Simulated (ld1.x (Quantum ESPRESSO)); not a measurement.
## Building the ultrasoft potential for potassium (PBE, scalar-relativistic).

- Element: K (Z = 19)
- Generator: ld1.x (Quantum ESPRESSO) 7.5
- Type: ultrasoft
- Functional: PBE
- Relativity: scalar-relativistic
- Frozen core: [Ne]
- Valence charge: 9
- Reference configuration: 3s2 3p6 3d0.5 4s0.5 4p0
- Partial waves: 3s (bound): rcut 1.40, rcutus 1.82 bohr; 4s (bound): rcut 1.40, rcutus 1.82 bohr; 3p (bound): rcut 1.52, rcutus 1.70 bohr; 4p (bound, empty): rcut 1.52, rcutus 1.70 bohr; 3d (bound): rcut 2.72, rcutus 3.36 bohr; 3d channel at 5.3 Ry: rcut 2.72, rcutus 3.36 bohr
- Local potential: all-electron potential smoothed inside 1.36 bohr (lloc = -1)
- Core correction: Bessel-smoothed model core inside 1.25 bohr
- Augmentation charge: built from norm-conserving waves at rcut, not smoothed further

All-electron outer shells of the reference configuration (PBE, scalar-relativistic, ld1.x):

| shell | level (eV) | outermost node (bohr) | outermost maximum (bohr) |
| --- | --- | --- | --- |
| 2s | -354.43 | 0.11 | 0.32 |
| 2p | -281.15 | – | 0.26 |
| 3s | -36.35 | 0.48 | 1.08 |
| 3p | -19.82 | 0.45 | 1.15 |
| 4s | -2.87 | 1.58 | 3.93 |
| 4p | -1.26 | 1.86 | 5.64 |
| 3d | -0.38 | – | 7.81 |

What the tests gave:

- Largest excitation error: +229 meV (all-electron minus pseudo) for 3s1 3p6 3d0 4s1 4p0, out of 7 test configurations
- Lowest eigenvalue of the overlap operator: 0.22 (s channel)

A Bessel basis up to 400 Ry misses an occupied level by 0.03 Ry, so cutoffs and ghosts were not judged.

Generation and tests took about 2.5 s on one core of a shared server CPU.
